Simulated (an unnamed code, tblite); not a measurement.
Removing and adding an electron: HfCp2(CN)2 (C₁₂H₁₀HfN₂). The state is a singlet with charge 0. Geometry: PBE-D4/def2-SVP. The unnamed code, gas phase; energy differences of separate SCF runs; the oxidised species was run as a doublet alone; the reduced species was run as a doublet alone.

```xyz
25

Hf   -0.2066    0.3508    0.0450
C     1.4901   -0.7428   -1.4444
C     1.9658    0.5787   -1.2037
C     1.0598    1.4942   -1.8256
C     0.0240    0.7390   -2.4447
C     0.2787   -0.6460   -2.1959
H     1.9751   -1.6714   -1.1200
H     2.8648    0.8535   -0.6375
H     1.1445    2.5873   -1.8091
H    -0.8291    1.1446   -3.0000
H    -0.3390   -1.4844   -2.5428
C    -0.3623   -1.9750    0.9318
C    -1.5996   -1.3623    1.2826
C    -1.3256   -0.3216    2.2209
C     0.0776   -0.3083    2.4737
C     0.6794   -1.3184    1.6661
H    -0.2346   -2.8197    0.2435
H    -2.5880   -1.6241    0.8871
H    -2.0661    0.3603    2.6573
H     0.6019    0.3741    3.1523
H     1.7469   -1.5712    1.6424
C     0.4842    2.2317    1.0366
N     0.8412    3.2332    1.5484
C    -2.2895    0.8214   -0.6175
N    -3.3935    1.0764   -0.9465
```

In the def2 sets Hf takes a core potential; there is no spin–orbit coupling. The xTB rows come from tblite. Single mean-field runs in def2-TZVP are fitted with def2-universal-jkfit.

| level | −HOMO (eV) | vertical IE (eV) | −LUMO (eV) | vertical EA (eV) | HOMO–LUMO gap (eV) | IE − EA (eV) | remarks |
| --- | --- | --- | --- | --- | --- | --- | --- |
| GFN1-xTB | 11.33 | 13.58 | 9.20 | 6.62 | 2.13 | 6.96 | – |
| GFN2-xTB | 10.13 | 12.47 | 7.98 | 5.88 | 2.15 | 6.60 | – |
| PBE-D4/def2-TZVP | 6.76 | 8.93 | 3.59 | 1.47 | 3.17 | 7.45 | HOMO above zero (-1 doublet) |
| BLYP-D4/def2-TZVP | 6.57 | 8.79 | 3.44 | 1.35 | 3.13 | 7.44 | HOMO above zero (-1 doublet) |
| PBE0-D4/def2-TZVP | 7.78 | 9.26 | 2.78 | 1.45 | 5.00 | 7.81 | – |

Relaxing the reduced species (PBE-D4/def2-SVP) changes its energy by -0.12 eV at PBE-D4/def2-TZVP, so the adiabatic electron affinity to this nearest minimum is 1.59 eV. At PBE0-D4/def2-TZVP it is 1.55 eV. The highest occupied level of the relaxed charge -1 doublet lies above zero (up to 0.50 eV). By energy differences its removal costs 1.59 eV (each at its own geometry, to the charge 0 singlet, at PBE-D4/def2-TZVP); self-interaction error and the lack of diffuse functions both raise the level.     A HOMO above zero means that the electron is unbound at that level or that self-interaction error raises the level; the energy of removing that electron tells which. Raw xTB energy differences between charge states are shifted by several eV; the methods need an empirical correction for them. Sets without diffuse functions give affinities that are too small.

Wall time of the runs with 25 atoms in the input: PBE-D4/def2-TZVP single point in the unnamed code (4 runs), 3.2 to 4.6 s each on one NVIDIA H100 GPU, with 2 threads; PBE0-D4/def2-TZVP single point in the unnamed code (3 runs), 2.6 to 6 s each on one NVIDIA H100 GPU, with 2 threads; BLYP-D4/def2-TZVP single point in the unnamed code (3 runs), 3.7 to 6 s each on one NVIDIA H100 GPU, with 2 threads. They ran on 2 threads of AMD EPYC 7R13, plus one NVIDIA H100 GPU. Each time covers all that its run computed. The hosts and some GPUs were shared, so the times are rough. The unnamed code was a development build.
